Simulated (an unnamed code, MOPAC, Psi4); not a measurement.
Species: C2H9NSi2 (charge 0, singlet). SMILES: C=CN([SiH3])[SiH3]
Geometry: optimised at B3LYP-D3(BJ)/def2-TZVP (unnamed code).

Quantity: enthalpy of formation at 298 K, in kcal/mol. Set-up: LANL2DZ with its own core potentials from Na on; non-relativistic; dispersion terms only where a functional's name holds one; frozen cores in correlated levels; no spin-orbit coupling; six Cartesian d functions in 6-31G* and its kin unless marked 5d; UHF or UKS for open shells; PM7 with its own dispersion and hydrogen-bond terms. CBS(X,Y): correlation extrapolated as X^-3; Hartree-Fock from the larger set. First-principles rows: single points at B3LYP-D3(BJ) geometries (unnamed code), with unscaled harmonic terms from B3LYP/6-31G* (unnamed code) at its own minima, enthalpies of formation by atomisation with measured atoms. Semi-empirical rows: MOPAC heats of formation at their own minima for 298 K.

Coupled cluster (unnamed code) is a level with limits of its own, used here on species with T1 under 0.025 (0.045 for open shells) and stable references: CCSD(T)/CBS(cc-pV(T+d)Z,cc-pV(Q+d)Z).

Value to compare with, CCSD(T)/CBS(cc-pV(T+d)Z,cc-pV(Q+d)Z) (unnamed code): 6.0 kcal/mol.

```csv
level,program,enthalpy of formation at 298 K (kcal/mol),difference
PM7,MOPAC,-6.5,-12.5
MNDO,MOPAC,-21.9,-27.9
HF/LANL2DZ,unnamed code,398.6,392.6
B3LYP/LANL2DZ,unnamed code,69.9,63.9
PBE0/6-31G*,unnamed code,29.8,23.8
wB97X-D/6-31G*,Psi4,21.2,15.2
PBE0/def2-TZVPD,unnamed code,18.7,12.7
```

Among the 6 habitual levels, HF/LANL2DZ lies farthest from CCSD(T)/CBS(cc-pV(T+d)Z,cc-pV(Q+d)Z) (unnamed code) (392.6 kcal/mol) and PM7 nearest (-12.5); 4 of 6 lie above it, and their mean absolute difference is 89.3 kcal/mol, the median 25.9. One case shows no general order.

The levels are drawn from those run, B3LYP/6-31G* more often than the rest, none by its result; left out are runs that failed, that the program found above a lower state of the same kind, or whose <S^2> lies over 0.5 above the pure value.
